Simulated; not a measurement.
Results of a calculation; reference values are marked as such.
Ti V, 18 electrons, occupied as [Ar]. Code: a radial shooting solver on a logarithmic mesh with Libxc functionals. Model: scalar-relativistic Kohn-Sham, PBE, spin-polarised, spherical densities, point nucleus.

Normalised radial functions P(r) = r R(r), r in bohr:

r              2s       3s
0.005934   0.3198   0.1222
0.007543   0.3906   0.1492
0.009513   0.4692   0.1792
0.01209    0.5597   0.2136
0.01537    0.6559   0.2502
0.01939    0.7478   0.2849
0.02465    0.8302   0.3157
0.03133    0.8822   0.3343
0.03983    0.8795   0.3311
0.05023    0.7973   0.2964
0.06386    0.6010   0.2163
0.08118    0.2711   0.0837
0.1024    -0.1722  -0.0917
0.1301    -0.7184  -0.3010
0.1654    -1.2640  -0.4928
0.2103    -1.6805  -0.5978
0.2652    -1.8426  -0.5465
0.3372    -1.7040  -0.2923
0.4286    -1.3089   0.1401
0.5406    -0.8313   0.6182
0.6872    -0.4098   1.0068
0.8736    -0.1508   1.1369
1.111     -0.0387   0.9773
1.401     -0.0068   0.6587
1.78      -0.0007   0.3325
2.263     0.0000   0.1217
2.854     0.0000   0.0315
3.629     0.0000   0.0048

2s: eigenvalue -592.57 eV, 1 radial node at r = 0.0942 bohr, <r> = 0.325 bohr, 90 % of the charge inside 0.505 bohr. 3s: eigenvalue -113.93 eV, 2 radial nodes at r = 0.0913, 0.400 bohr, <r> = 0.975 bohr, 90 % of the charge inside 1.45 bohr.

Time and hardware: the run behind this took 0.07 s (wall time) on one thread (processor not recorded).
